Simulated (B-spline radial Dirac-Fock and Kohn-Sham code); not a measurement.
**Photoelectron lines of Rn⁵⁺ at 93.9 eV**

System: Rn⁵⁺, [Xe] 4f14 5d10 6s2 6p1.

Model: a relativistic central-field model (Hartree-Slater potential of the initial state, Latter tail, multipole expansion of the photon field, Dirac-Fock thresholds). Program: an atomic code on a B-spline grid. The asymmetry parameter β is from the dipole term alone. Kinetic energies are from the vacuum level. Open shells are spread statistically over j, without multiplet splitting.

```
  subshell  electrons  binding (eV)  kinetic (eV)  σ (kb)     β
   P1 (6s)          2         77.03         16.87    61.5  0.44
P2 (6p1/2)       0.33         64.17         29.73    37.5  1.30
P3 (6p3/2)       0.67         58.54         35.36    47.0  0.19
```

Branching ratios of the spin-orbit partners (statistical value in brackets): 6p 1.25 (2.00).

At such low photon energies correlation between channels can change these cross sections by tens of per cent.

Values without a named source are computed, but for edge energies of neutral atoms, which are taken from tables.
